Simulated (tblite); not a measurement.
C9H7PS.
SMILES with atom numbers: `[cH:1]1[cH:2][cH:3][c:4](-[c:5]2[cH:6][s:7][cH:8][p:9]2)[cH:10][cH:11]1` (hydrogens: H12 on C1; H13 on C2; H14 on C3; H15 on C6; H16 on C8; H17 on C10; H18 on C11)

Structure optimised with GFN2-xTB, isolated species.

Task: List the bond lengths, angles and torsions at this level.

Result: 
```
           bond  length (Å)     order
  C1–C2, C1–C11       1.385  aromatic
 C2–C3, C10–C11       1.382  aromatic
  C3–C4, C4–C10       1.394  aromatic
          C4–C5       1.463    single
          C5–C6       1.361  aromatic
          C6–S7       1.711  aromatic
          S7–C8       1.715  aromatic
          C8–P9       1.701  aromatic
          C5–P9       1.789  aromatic
         C1–H12       1.080    single
C2–H13, C11–H18       1.080    single
C3–H14, C10–H17       1.081    single
         C6–H15       1.075    single
         C8–H16       1.076    single
```

Bonds in one row agree within 0.01 Å and their mean is given. Orders are formal, as drawn. A selection of angles:
```
     angle  degrees
 C2–C1–C11    119.7
 C2–C1–H12    120.1
  C1–C2–C3    120.3
 C1–C2–H13    120.0
 C3–C2–H13    119.7
  C2–C3–C4    120.4
 C2–C3–H14    119.7
 C4–C3–H14    119.8
  C3–C4–C5    121.6
 C3–C4–C10    118.7
 C5–C4–C10    119.7
  C4–C5–C6    123.2
  C4–C5–P9    121.0
  C6–C5–P9    115.8
  C5–C6–S7    117.8
 C5–C6–H15    125.5
 S7–C6–H15    116.6
  C6–S7–C8     94.6
  S7–C8–P9    118.8
 S7–C8–H16    116.6
 P9–C8–H16    124.7
  C5–P9–C8     93.0
C4–C10–C11    120.7
```

Torsions: C3–C4–C5–C6 -29° (synperiplanar). The mirror-image conformer, all signs reversed, is as good.

The 5-membered ring C5–C6–S7–C8–P9 has internal angles of 93.0° to 118.8° (sum 540°, against 540° for a flat polygon); it is planar, 0.00 Å rms from its mean plane, widest ring torsion 0°. The 6-membered ring C1–C2–C3–C4–C10–C11 has internal angles of 118.7° to 120.7°; it is planar, 0.00 Å rms from its mean plane, widest ring torsion 1°. The C–P distances run from 1.701 Å (C8–P9, aromatic) to 1.789 Å (C5–P9, aromatic), a spread of 0.088 Å. P9 (phosphorus bonded to 2 C) is bent (angle 93.0°). Of the pairs four or more bonds apart, P9···H17 is among the closest relative to their van der Waals radii: 2.73 Å, 91 % of the sum of Bondi's values. S7 (thiophene-type sulfur) is bent (angle 94.6°). The C–C distances run from 1.361 Å (C5–C6, aromatic) to 1.463 Å (C4–C5, drawn single), a spread of 0.102 Å.

Point group: C1 (no symmetry element, even within 0.4 Å). Its GFN2-xTB frequencies are all real (lowest 46 cm⁻¹). One conformer, not necessarily the lowest.

These are computed values.
